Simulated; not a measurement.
Base molecule (SMILES): C=C (C2H4). Structures are relaxed separately at B3LYP-D3(BJ)/def2-TZVP, one conformer each, not searched for the lowest. Valence correlation only, unless marked. Open shells are spin-unrestricted. Spin-orbit coupling is left out. Non-relativistic. CBS(X,Y): correlation extrapolated as X^-3; Hartree-Fock from the larger set. The bracket is a focal-point correction in the basis named. Unstable Hartree-Fock reference: C=[SiH2]. Vertical energies are electronic, to the SCF solution reached for that spin.

Levels, all with the program: PBE/def2-TZVPD, and a column headed coupled cluster (CCSD(T) or an MP2 limit with a CCSD(T) correction), which has limits of its own: vertical ionisation energy to the doublet at RI-MP2/CBS(aug-cc-pV(T+d)Z,aug-cc-pV(Q+d)Z)+[CCSD(T)-MP2]/aug-cc-pV(T+d)Z; vertical triplet energy at RI-MP2/CBS(aug-cc-pV(T+d)Z,aug-cc-pV(Q+d)Z)+[CCSD(T)-MP2]/aug-cc-pV(T+d)Z.

```json
[
 {"property of the base": "vertical ionisation energy to the doublet (eV)", "coupled cluster": "10.79", "PBE": "10.68"},
 {"property of the base": "vertical triplet energy (eV)", "coupled cluster": "4.66", "PBE": "4.55"}
]
```

Q: What happens with H on C replaced by CF3, giving C=CC(F)(F)F? Give the coupled-cluster values, and the shifts at both levels.

A: vertical ionisation energy to the doublet 11.61 eV (+0.82; PBE +0.49); vertical triplet energy 4.68 eV (+0.02; PBE -0.05).

Q: What happens with C replaced by Si, giving C=[SiH2]? Give the coupled-cluster values, and the shifts at both levels.

A: vertical ionisation energy to the doublet 8.99 eV (-1.80; PBE -1.77); vertical triplet energy 2.87 eV (-1.79; PBE -1.83).
